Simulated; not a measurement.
In, 49 electrons, occupied as [Kr] 4d10 5s2 5p1.

Method: scalar-relativistic Kohn-Sham, BLYP, spin-polarised, spherical densities, finite nucleus; open shells are filled with parallel spins first (spin-orbit coupling, left out, can overturn this in heavy ions); Fermi nuclear charge, rms radius 4.6156 fm; computed with a radial shooting solver on a logarithmic mesh with Libxc functionals.

Energy parts (hartree):
total: -5882.11154
kinetic: 6130.91647
electron-nucleus: -14221.74622
Hartree: 2368.82502
exchange-correlation: -160.10680

Orbitals (lengths in bohr, moments of r in powers of bohr; r(90%) holds 90 % of the orbital's charge):
| orbital | occ. | eigenvalue (hartree) | r(90%) |
|---|---|---|---|
| 1s up | 1 | -1020.053 | 0.0534 |
| 1s down | 1 | -1020.053 | 0.0534 |
| 2s up | 1 | -152.7285 | 0.199 |
| 2s down | 1 | -152.7284 | 0.199 |
| 2p up | 3 | -137.0995 | 0.183 |
| 2p down | 3 | -137.0992 | 0.183 |
| 3s up | 1 | -28.96543 | 0.513 |
| 3s down | 1 | -28.96511 | 0.513 |
| 3p up | 3 | -23.84765 | 0.522 |
| 3p down | 3 | -23.84728 | 0.522 |
| 3d up | 5 | -15.89675 | 0.512 |
| 3d down | 5 | -15.89643 | 0.512 |
| 4s up | 1 | -4.38664 | 1.23 |
| 4s down | 1 | -4.38596 | 1.23 |
| 4p up | 3 | -2.86053 | 1.36 |
| 4p down | 3 | -2.85979 | 1.36 |
| 4d up | 5 | -0.67571 | 1.87 |
| 4d down | 5 | -0.67340 | 1.86 |
| 5s up | 1 | -0.30563 | 3.92 |
| 5s down | 1 | -0.29026 | 3.92 |
| 5p up | 1 | -0.09650 | 5.80 |
| 5p down | 0 | -0.08113 | 6.04 |

The highest occupied level is 5p up at -2.626 eV. Summed over all electrons, <r^2> = 58.83 bohr^2, which gives a Langevin (diamagnetic) susceptibility term of -46.6 x 10^-6 cm^3/mol. The electron density at the nucleus is 1.796e+05 e/bohr^3 (large components only). The density falls to 0.001 e/bohr^3 at r = 4.64 bohr.

The run behind this took 0.19 s on one thread (processor not recorded).
